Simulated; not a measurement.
Values are calculated unless marked as measured or tabulated.
Xe IV, configuration [Kr] 4d10 5s2 5p3.

Code: a radial shooting solver on a logarithmic mesh with Libxc functionals. Model: non-relativistic Kohn-Sham, PBE, spin-polarised, spherical densities, point nucleus; open shells are filled with parallel spins first (spin-orbit coupling, left out, can overturn this in heavy ions); relativity is left out, which matters for an element this heavy.

Energy parts (eV):
total: -196789.773
kinetic: 196721.622
electron-nucleus: -465278.885
Hartree: 76670.035
exchange-correlation: -4902.545

Orbitals (lengths in bohr, moments of r in powers of bohr; <r^-3> diverges for s and p1/2):
| orbital | occ. | eigenvalue (eV) | <r^-3> | <r^4> | <1/r> |
|---|---|---|---|---|---|
| 1s up | 1 | -32958.29 | - | 2.836e-06 | 53.47 |
| 1s down | 1 | -32958.16 | - | 2.836e-06 | 53.47 |
| 2s up | 1 | -5026.351 | - | 0.0005007 | 12.29 |
| 2s down | 1 | -5026.286 | - | 0.0005007 | 12.29 |
| 2p up | 3 | -4731.942 | 5195 | 0.0003251 | 12.30 |
| 2p down | 3 | -4731.823 | 5195 | 0.0003251 | 12.30 |
| 3s up | 1 | -1052.863 | - | 0.02070 | 4.498 |
| 3s down | 1 | -1052.743 | - | 0.02070 | 4.498 |
| 3p up | 3 | -928.3419 | 982.4 | 0.01972 | 4.425 |
| 3p down | 3 | -928.2016 | 982.4 | 0.01971 | 4.426 |
| 3d up | 5 | -696.7914 | 160.6 | 0.01578 | 4.297 |
| 3d down | 5 | -696.6584 | 160.6 | 0.01577 | 4.297 |
| 4s up | 1 | -215.6174 | - | 0.5784 | 1.853 |
| 4s down | 1 | -215.3220 | - | 0.5759 | 1.852 |
| 4p up | 3 | -171.3872 | 196.1 | 0.7136 | 1.753 |
| 4p down | 3 | -171.0695 | 196.2 | 0.7074 | 1.754 |
| 4d up | 5 | -95.4301 | 25.05 | 1.294 | 1.522 |
| 4d down | 5 | -94.9734 | 25.21 | 1.252 | 1.527 |
| 5s up | 1 | -49.1356 | - | 19.38 | 0.7159 |
| 5s down | 1 | -46.3527 | - | 19.55 | 0.7219 |
| 5p up | 3 | -37.8648 | 27.44 | 30.73 | 0.6368 |
| 5p down | 0 | -35.0220 | 27.59 | 32.38 | 0.6355 |

The highest occupied level is 5p up at -37.865 eV. The density falls to 0.001 e/bohr^3 at r = 3.66 bohr. The electron density at the nucleus is 1.113e+05 e/bohr^3. Virial ratio -V/T = 2.00035.

Cost: the run behind this needed 0.32 s of wall time on one thread (processor not recorded).
